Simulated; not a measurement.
Task: Charge is removed step by step from the 4p level of Au40+, starting from [Kr] 4d3. Code: a radial shooting solver on a logarithmic mesh with Libxc functionals. Model: non-relativistic Kohn-Sham, r2SCAN, spin-unpolarised, spherical densities, point nucleus; meta-GGA in the generalised Kohn-Sham scheme; relativity is left out, which matters for an element this heavy. At the starting occupation the eigenvalue is -2032.9 eV. Estimate the energy to remove one whole electron from this level, the eigenvalue at the end, and how far E(n) bends from a straight line.

Result: Delta-SCF 2061.4 eV; final eigenvalue -2090.0 eV; the deviation from the straight line is -7.134 eV at 0.5 electron removed, the largest on the grid computed. Slater's transition state (half an electron removed) gives 2061.4 eV. Integrating minus the eigenvalue over the occupation (Janak's theorem) gives 2061.4 eV. The mean slope of the eigenvalue, de/dn, is 57.1 eV per electron.

Run times: 5 timed runs behind this took 0.06 to 0.07 s of wall time each (median 0.06 s), on one thread (processor not recorded).
